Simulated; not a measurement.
Np I, configuration [Rn] 5f5 6d1 7s1 (not the ground configuration). Calculated with a radial shooting solver on a logarithmic mesh with Libxc functionals: scalar-relativistic Kohn-Sham, r2SCAN, spin-unpolarised, spherical densities, finite nucleus; meta-GGA in the generalised Kohn-Sham scheme; Fermi nuclear charge, rms radius 5.7436 fm.

Normalised radial functions P(r) = r R(r), r in bohr:

```
   r/bohr * 5d (the largest magnitude, 1.26, reaches the edge; | marks zero)
 0.001675                             *
 0.001965                             *
 0.002306                             *
 0.002706                             *
 0.003176                             *
 0.003757                             *
 0.004409                             *
 0.005173                             *
 0.006071                             *
 0.007182                             *
 0.008428                             *
  0.00989                             *
  0.01161                             *
  0.01362                             |*
  0.01611                             |*
  0.01891                             |*
  0.02219                             | *
  0.02604                             | *
   0.0308                             |  *
  0.03614                             |   *
  0.04242                             |     *
  0.04978                             |      *
  0.05841                             |        *
   0.0691                             |         *
  0.08109                             |          *
  0.09516                             |         *
   0.1117                             |       *
   0.1321                             |    *
    0.155                             *
   0.1819                       *     |
   0.2135                  *          |
   0.2505              *              |
   0.2963               *             |
   0.3478                   *         |
   0.4081                           * |
   0.4789                             |       *
   0.5665                             |                 *
   0.6648                             |                        *
   0.7802                             |                          *
   0.9156                             |                        *
    1.074                             |                   *
    1.271                             |             *
    1.492                             |        *
     1.75                             |    *
    2.054                             | *
     2.43                             |*
    2.851                             *
    3.346                             *
    3.927                             *
    4.608                             *
    5.451                             *
    6.397                             *
    7.507                             *
    8.809                             *
    10.42                             *
    12.23                             *
    14.35                             *
```

5d: eigenvalue -102.37 eV, 2 radial nodes at r = 0.154, 0.420 bohr, <r> = 0.864 bohr, 90 % of the charge inside 1.26 bohr.

Run time: the run behind this took 0.39 s of wall time on one thread (processor not recorded).
